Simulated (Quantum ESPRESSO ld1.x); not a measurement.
Np23+, 70 electrons, occupied as [Xe] 4f14 5d2 (the NIST ground configuration).

Calculated with ld1.x of Quantum ESPRESSO 7.5: scalar-relativistic Kohn-Sham, relativistic LDA (MacDonald-Vosko exchange, VWN5 correlation), spin-unpolarised, spherical densities, point nucleus.

Energy parts (hartree):
total: -28489.297
kinetic: 33595.767
electron-nucleus: -70847.703
Hartree: 9142.097
exchange-correlation: -379.458

Orbitals (lengths in bohr, moments of r in powers of bohr; r(90%) holds 90 % of the orbital's charge):
orbital,occ.,eigenvalue (hartree),r(90%),<r^2>
1s,2,-4368.47,0.0250,0.0002558
2s,2,-837.312,0.0884,0.003814
2p,6,-697.320,0.0865,0.003427
3s,2,-227.164,0.214,0.02438
3p,6,-188.356,0.225,0.02621
3d,10,-155.358,0.211,0.02178
4s,2,-72.6427,0.449,0.1115
4p,6,-59.8897,0.488,0.1300
4d,10,-47.2919,0.516,0.1402
4f,14,-33.9867,0.525,0.1353
5s,2,-30.1707,0.875,0.4363
5p,6,-25.8176,0.963,0.5254
5d,2,-21.1618,1.06,0.6338

The highest occupied level is 5d at -575.84 eV. The density falls to 0.001 e/bohr^3 at r = 1.64 bohr.

The calculation behind this took 1.6 s of wall time on one thread (processor not recorded).
